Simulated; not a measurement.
Results of a calculation; reference values are marked as such.
Species: Rf. Configuration: [Rn] 5f14 6d2 7s2.

Code: a radial shooting solver on a logarithmic mesh with Libxc functionals. Model: scalar-relativistic Kohn-Sham, PBEsol, spin-unpolarised, spherical densities, point nucleus.

Energy parts (eV):
part                       energy
total                 -1048073.36
kinetic                1322270.08
electron-nucleus      -2736350.33
Hartree                 381919.36
exchange-correlation    -15912.48

Orbitals (lengths in bohr, moments of r in powers of bohr; r(max) is where P^2 peaks):
orbital  occ.  eigenvalue (eV)    r(max)   <1/r>
1s          2        -158267.2  0.006311   158.3
2s          2        -31100.68   0.03933   37.28
2p          6        -24405.27   0.03522   28.35
3s          2        -8147.256    0.1127   13.49
3p          6        -6341.332    0.1191   11.04
3d         10        -5088.196   0.09804   10.07
4s          2        -2220.049    0.2498   5.904
4p          6        -1634.718    0.2740   4.962
4d         10        -1157.205    0.2765   4.465
4f         14        -686.8353    0.2349   4.123
5s          2        -526.1647    0.5039   2.757
5p          6        -336.2074    0.5695   2.303
5d         10        -169.2939    0.6318   1.943
5f         14         -17.4224    0.7418   1.406
6s          2         -77.7064     1.043   1.176
6p          6         -33.4167     1.282  0.8879
6d          2          -2.1535     1.951  0.4684
7s          2          -5.8947     2.752  0.3840
7p          0          -1.1427     4.254  0.2301

The highest occupied level is 6d at -2.153 eV. For comparison, the ionisation energy in NIST's Atomic Spectra Database is 6.02 eV (theoretical). In exact Kohn-Sham theory the highest level is minus the ionisation energy, but local and semilocal functionals leave it too shallow, through self-interaction and a potential that decays too fast; potentials with the right tail come closer.

Beside tabulated values, note that spin-unpolarised runs miss the spin-polarisation part of the exchange energy of open shells, and scalar-relativistic runs lack spin-orbit coupling.

Cost: the calculation behind this needed 0.23 s on one thread (processor not recorded).
